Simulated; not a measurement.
Trend from Mn2+ to Bh2+: ionisation energy by Delta-SCF between NIST ground configurations, and size. Method: Dirac Kohn-Sham, PBE, spin-unpolarised, spherical densities, point nucleus; open shells fill j = l - 1/2 first; computed with a radial shooting solver on a logarithmic mesh with Libxc functionals.

species      configuration  IE (eV)  NIST (eV)       kind   -e(HOMO) (eV)  outermost  <r> outermost (bohr)
Mn2+              [Ar] 3d5   32.427      33.67       exp.  24.234 (3d5/2)      3d5/2                  1.15
Tc2+              [Kr] 4d5   28.485     29.550  semi-emp.  22.298 (4d5/2)      4d5/2                  1.63
Re2+         [Xe] 4f14 5d5   26.426         27     theory  20.773 (5d5/2)      5d5/2                  1.82
Bh2+     [Rn] 5f14 6d4 7s1   26.650       26.7  semi-emp.  22.184 (6d3/2)      7s1/2                  2.59

Reference values: NIST Atomic Spectra Database (exp. = measured, semi-emp. = semi-empirical, theory = theoretical value adopted there). Spin polarisation and multiplet splitting are left out, so open shells lie too high by an amount that depends on their filling.

Beside tabulated values, note that spin-unpolarised runs miss the spin-polarisation part of the exchange energy of open shells.

Run times: 8 timed runs behind this took 0.12 to 0.31 s of wall time each (median 0.21 s), on one thread (processor not recorded).
